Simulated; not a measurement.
`[CH3][Ga]([CH3])[C]#N` + `C=N` → `C=NC#N` + `[CH3][GaH][CH3]`  (substitution at a C–Ga bond)

Gas-phase electronic energies from the program, PBE0-D4/def2-TZVP geometries. CBS: MP2 limit from def2 TZ/QZ plus the TZ coupled-cluster correction, frozen cores. This one scheme is used for every species. DFT in def2-TZVPP. HSE06 is defined as in plane-wave codes. For Ga outer-core shells are correlated without core-valence functions, which leaves a few kJ/mol of doubt a bond. Scalar relativity is left out up to krypton.

```json
{"level": "PBE0-D4", "ΔE (kJ/mol)": "92.0"}
{"level": "r2SCAN", "ΔE (kJ/mol)": "90.4"}
{"level": "HSE06", "ΔE (kJ/mol)": "91.0"}
{"level": "RPA@PBE/def2-TZVPP", "ΔE (kJ/mol)": "117.0"}
```

Problem. What does CCSD(T)/CBS give? (Best estimate.)

Solution. The program gave: +115.9 kJ/mol. The listed levels differ from it by -23.9, -25.5, -24.9, 1.1 kJ/mol.

Largest T1 diagnostic among the species: 0.016.

From BLYP to BHLYP (50 % exact exchange), in def2-TZVPP and without D4, ΔE moves by +14.4 kJ/mol. Leaving LDA and LC-ωPBE aside and taking each functional with its dispersion term where it has one, the values, not all of them listed here, spread over 26.3 kJ/mol, from revPBE-D4 to ωB97M-V. LDA lies −14.1 kJ/mol from PBE without D4.

CCSD(T)/CBS has its own doubt, a few kJ/mol and more with outer-core shells, so smaller differences from it don't rank the levels.

Wall-clock times of runs on species here (5 to 11 atoms): revPBE-D4/def2-TZVPP single point (4 runs), 1.1 to 4.1 s each on 2 threads; PBE0-D4/def2-TZVP vibrational analysis (4 runs), 11 to 84 s each on 2 threads, plus one NVIDIA H100 GPU for one of the runs. They ran on AMD EPYC 7R13 or Arm Neoverse V2 (where recorded). Some hosts and some GPUs were shared with other jobs. The program was a development build.
